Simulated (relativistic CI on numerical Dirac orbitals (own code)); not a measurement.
Line list: Forbidden lines, Ac LXXXVI

Method of calculation: Dirac-Coulomb-Breit CI, separate exchange-only KLI orbitals for each configuration, model QED, unscaled Slater integrals (own radial code, finite nucleus).

Configuration list (outside the closed core 1s2): 2s², 2s2p, 2p², 2p3s, 2p3p, 2s3s, 2s3p, 2s3d, 2s4s, 2s4p, 2s4d, 2s4f, 3s², 3s3p, 3p². Levels of other configurations are missing.

| λ vac (Å) | Lower | Upper | Type | A (s⁻¹) | E lower (Ry) | E upper (Ry) |
| --- | --- | --- | --- | --- | --- | --- |
| 0.5345 | 2s2p ³P°1 [3] | 2s4f ³F°3 [45] | E2 | 1.80e+13 | 21.00 | 1725.85 |
| 0.6269 | 2s2p ³P°2 [5] | 2s4f ³F°4 [47] | E2 | 2.31e+13 | 276.13 | 1729.74 |
| 0.6306 | 2s2p ¹P°1 [6] | 2s4f ¹F°3 [48] | E2 | 1.96e+13 | 284.72 | 1729.88 |
| 0.6894 | 2s2p ³P°0 [2] | 2s3p ³P°2 [19] | E2 | 2.33e+12 | 18.08 | 1339.85 |
| 0.6910 | 2s2p ³P°1 [3] | 2s3p ³P°2 [19] | E2 | 3.60e+12 | 21.00 | 1339.85 |
| 0.8567 | 2s2p ³P°2 [5] | 2s3p ³P°2 [19] | E2 | 3.48e+12 | 276.13 | 1339.85 |
| 0.8637 | 2s2p ¹P°1 [6] | 2s3p ³P°2 [19] | E2 | 1.39e+12 | 284.72 | 1339.85 |
| 0.9230 | 2s2p ³P°2 [5] | 2s3p ³P°0 [14] | E2 | 9.67e+12 | 276.13 | 1263.38 |
| 0.9311 | 2s2p ¹P°1 [6] | 2s3p ³P°0 [14] | M1 | 4.56e+11 | 284.72 | 1263.38 |
| 3.5718 | 2s2p ³P°1 [3] | 2s2p ³P°2 [5] | M1 | 1.84e+11 | 21.00 | 276.13 |

Terms are leading LS components. Brackets give the number of a level in order of energy, since labels repeat. The list gives strong lines, with weight on those to low levels, among the lowest 48 of 58 levels, so that lines to higher ones, which can be the strongest, are missing. Levels whose partners in the same complex of configurations lie outside the list can be far off, and so can their lines. Rates are taken at the computed energies, electric ones in the length gauge.

At this charge energies of transitions that change n are usually good to better than 1 %, and those within a shell (Δn = 0) to a few per cent.

LS names give the leading component of a level, which can be under half, so a name can repeat, a term be missing and a line seem to break the LS rules.

The calculation behind this took 0.36 s of wall time on one thread (processor not recorded).
